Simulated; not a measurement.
Reaction (cleavage of the B–Si bond): `C[SiH2]B(O)Cl` + `O=C/C=C\O` → `O[B-]1(Cl)OC=CC=[O+]1` + `C[SiH3]`

Isolated molecules relaxed with PBE0-D4/def2-TZVP; ΔE leaves out vibrations. CCSD(T)/CBS adds triple-zeta CCSD(T) − MP2 to the extrapolated MP2 energy (def2 sets, frozen cores). This one scheme is used for every species. DFT in def2-TZVPP. One conformer a species, not always the lowest.

`C[SiH2]B(O)Cl`:

Z-matrix (Å, degrees):
```
C
Si 1 1.873
H 1 1.092 2 110.0
H 1 1.092 2 111.0 3 -120.1
H 1 1.092 2 110.9 3 119.5
B 2 2.029 1 111.9 3 -57.0
H 2 1.496 1 110.6 3 -178.8
H 2 1.492 1 110.3 3 63.2
Cl 6 1.769 2 118.4 1 44.0
O 6 1.347 2 125.9 1 -136.5
H 10 0.961 6 113.1 2 1.1
```

`O=C/C=C\O`:

Cartesian coordinates in Å:
```
O -1.744 0.091 -0.222
C -0.844 -0.629 -0.664
C 0.530 -0.477 -0.305
C 0.869 0.510 0.570
O 0.003 1.330 1.102
H -1.104 -1.432 -1.373
H 1.285 -1.129 -0.717
H 1.895 0.681 0.887
H -0.891 1.055 0.722
```

`O[B-]1(Cl)OC=CC=[O+]1`:

```xyz
12

O    -0.723   -2.315   -0.155
B    -0.609   -0.967   -0.440
Cl   -1.622   -0.353   -1.867
O     0.840   -0.624   -0.747
C     1.368    0.469   -0.371
C     0.759    1.357    0.496
C    -0.415    0.930    1.090
O    -1.016   -0.143    0.774
H    -1.335   -2.763   -0.739
H     2.375    0.649   -0.749
H     1.245    2.271    0.800
H    -0.869    1.489    1.909
```

`C[SiH3]`:

```xyz
8

C    -0.697   -0.687   -0.129
Si    0.624    0.615    0.115
H    -1.676   -0.307    0.173
H    -0.480   -1.576    0.466
H    -0.758   -0.986   -1.177
H     0.325    1.827   -0.695
H     1.956    0.096   -0.299
H     0.706    1.019    1.545
```

```tsv
level	ΔE (kcal/mol)
r2SCAN-D4	-33.9
PBE0-D4	-32.4
```

(1) What does CCSD(T)/CBS give? (An estimate is asked.)

Largest T1 diagnostic among the species: 0.018.

Results:

(1) The program gave: -33.9 kcal/mol. The listed levels differ from it by 0.0, 1.5 kcal/mol.

From PBE to PBE0 (25 % exact exchange), in def2-TZVPP and without D4, ΔE moves by −4.0 kcal/mol. The D4 term adds −1.9 kcal/mol with B3LYP and −1.0 kcal/mol with PBE0; it sums over pairs of atoms, weighted by their polarisabilities, and B3LYP, whose exchange is more repulsive, gets the larger term.

B3LYP here is the variant with VWN-RPA as its local correlation; programs differ in this.

CCSD(T)/CBS has its own doubt, a few kJ/mol and more with outer-core shells, so smaller differences from it don't rank the levels.

Wall times of runs on species here (8 to 12 atoms): PBE0-D4/def2-TZVPP single point (4 runs), 0.7 to 2.7 s each; r2SCAN-D4/def2-TZVPP single point (4 runs), 1.4 to 4 s each; PBE0-D4/def2-TZVP relaxation (4 runs), 2.9 to 75 s each; CCSD(T)/def2-TZVPP single point (4 runs), 3.9 s to 5.4 min each; PBE0-D4/def2-TZVP vibrational analysis (3 runs), 18 s to 2.8 min each. They ran on 2 to 8 threads of AMD EPYC 7B13 or Arm Neoverse V2 (where recorded). Some hosts were shared, and the program was a development build.
